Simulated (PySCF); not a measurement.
Computed structure and properties of [Gd(HCOO)]2+

System: [Gd(HCOO)]2+ (singlet in the valence; each metal's 4f electrons, 7 of them, lie in its core potential, out of spins and levels); start: template (C2v). Method: PySCF 2.14.0, RKS BP86, Gd lcecp-1-SVP with ECP53, O def2-SVP, C def2-SVP, H def2-SVP; non-relativistic Hamiltonian with scalar-relativistic core potentials where named; density fitting; no spin-orbit coupling.

Input of the relaxation:

```python
mol = gto.M(atom='''
Gd     0.00000     0.00000    -0.53623
O      1.10000    -0.00000     1.67807
O     -1.10000     0.00000     1.67807
C      0.00000     0.00000     2.29807
H      0.00000     0.00000     3.39807''',
    basis={'Gd': 'lcecp-1-SVP', 'O': 'def2-SVP', 'C': 'def2-SVP', 'H': 'def2-SVP'},
    ecp={'Gd': 'lcecp-1-SVP'},
    charge=2, spin=0)
mf = dft.RKS(mol, xc='B88,P86')
mf.grids.atom_grid = (50, 194)  # f atoms: unpruned, at least (60, 302)
mf = mf.density_fit()  # fitting sets: Gd AutoAux, O def2-universal-JKFIT, C def2-universal-JKFIT, H def2-universal-JKFIT
mf.conv_tol = 1e-08; mf.max_cycle = 55
mf.kernel(dm0)  # dm0: converged density of the start geometry
# quasi-Newton relaxation in Cartesian coordinates to a largest gradient under 0.00045 Eh/bohr, steps kept in the point group
```

Run from Python with OMP_NUM_THREADS=2; the lines above give its settings. Where DIIS fails, smearing, a level shift and second-order steps follow.
It took 16 s on 2 threads of Arm Neoverse V1, with other jobs on the host, from the converged density of the start.

Course of the relaxation:

```tsv
step	energy above end (eV)	largest force component within the symmetry (eV/Å)
0	0.9173	3.790
1	0.4654	3.334
2	0.0684	1.725
3	0.0123	0.583
4	0.0001	0.064
5	0.0000	0.004
```

Relaxed geometry (C2v):

```xyz
5

Gd    0.0000    0.0000   -0.2857
O     1.1004    0.0000    1.5749
O    -1.1004    0.0000    1.5749
C     0.0000    0.0000    2.2676
H     0.0000    0.0000    3.3845
```

```tsv
contact	Å
Gd1–O2 (HCOO)	2.162
```

On the finer grid (75, 302):

```
HOMO                                                          : -18.83 eV
LUMO                                                          : -14.48 eV
Dipole about the centre of mass                               : 2.32 D
Set of Mulliken populations of Gd1 outside the core potential : s 2.15, p 6.10, d 0.84, f 0.05
D3(BJ) dispersion energy (not in the energies)                : -0.161 eV
```

| atom | Mulliken (e) | Löwdin (e) | spin (e) |
| --- | --- | --- | --- |
| Gd1 | 1.86 | 1.73 | 0.00 |
| O2 | -0.26 | -0.08 | 0.00 |
| O3 | -0.26 | -0.08 | 0.00 |
| C4 | 0.45 | 0.31 | 0.00 |
| H5 | 0.22 | 0.12 | 0.00 |

The 4f levels lie in the core potential and are missing. Their spin isn't counted.

On the grid (50, 194), as all that follows. Harmonic modes: a minimum; lowest 240 cm⁻¹ (negative: unstable), highest 3048 cm⁻¹, zero-point energy 0.603 eV.

Taking off one HCOO (charge -1, singlet; the rest: singlet) in vacuum, both parts rigid, costs 24.21 eV; the small basis without counterpoise inflates it. Most of it is the attraction of opposite charges; other ways to part are cheaper, and one spin state was tried for the rest.

Rigid scan of HCOO along the line from its metal:

distance to the donors' midpoint (Å), energy (eV) and a bar:
```
     1.56      1.406 ##############################
     1.66      0.552 ############
     1.76      0.122 ###
     1.86      0.000 
     1.96      0.096 ##
     2.06      0.344 #######
     2.26      1.099 #######################
```

One start shape was tried, so this needn't be the lowest isomer.

An lcecp potential fixes the number of 4f electrons, so in runs with it no electron can move into or out of that shell.
